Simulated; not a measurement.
Reactions of `O[SiH2][SiH2]O`.

Computed with an electronic-structure code on PBE0-D4/def2-TZVP structures; ΔE is electronic, products minus reactants. CBS: MP2 limit from def2 TZ/QZ plus the TZ coupled-cluster correction, frozen cores. This one scheme is used for every species. For Br, Se outer-core shells are correlated without core-valence functions, which leaves a few kJ/mol of doubt a bond. Scalar relativity is left out up to krypton. One conformer a species, not always the lowest.

Problem. Order these by ΔE at CCSD(T)/CBS, lowest first. (An estimate is asked.)
A. `O[SiH2][SiH2]O` + `C[SeH]` → `C[Se][SiH2]O` + `O[SiH3]`
B. `O[SiH2][SiH2]O` + `S[SiH](Cl)Cl` → `O[SiH2][SiH](Cl)Cl` + `O[SiH2]S`
C. `O[SiH2][SiH2]O` + `OCB(F)Br` → `OC[SiH2][SiH2]O` + `OB(F)Br`
D. `O[SiH2][SiH2]O` + `CCCCC=O` → `CCC[SiH2]O` + `O=CC[SiH2]O`
E. `O[SiH2][SiH2]O` + H–F → `O[SiH2]F` + `O[SiH3]`
F. `O[SiH2][SiH2]O` + `S[SiH]1CCO1` → `O[SiH2][SiH3]` + `O[Si]1(S)CCO1`
G. `O[SiH2][SiH2]O` + `O[SiH2]S` → `O[SiH2]O[SiH2]S` + `O[SiH3]`

Solution. E (-167.1 kJ/mol), G (-145.9 kJ/mol), A (-81.0 kJ/mol), D (-61.1 kJ/mol), F (-42.3 kJ/mol), C (-30.1 kJ/mol), B (-18.4 kJ/mol).

Largest T1 diagnostic: 0.014, for `O=CC[SiH2]O`.

Wall times of runs on species here: PBE0-D4/def2-TZVP vibrational analysis (12 runs), 1.2 s to 5.7 min each. They ran on 2 to 4 threads of AMD EPYC 7571 or AMD EPYC 7R13 (where recorded). Some shared hosts; development build.
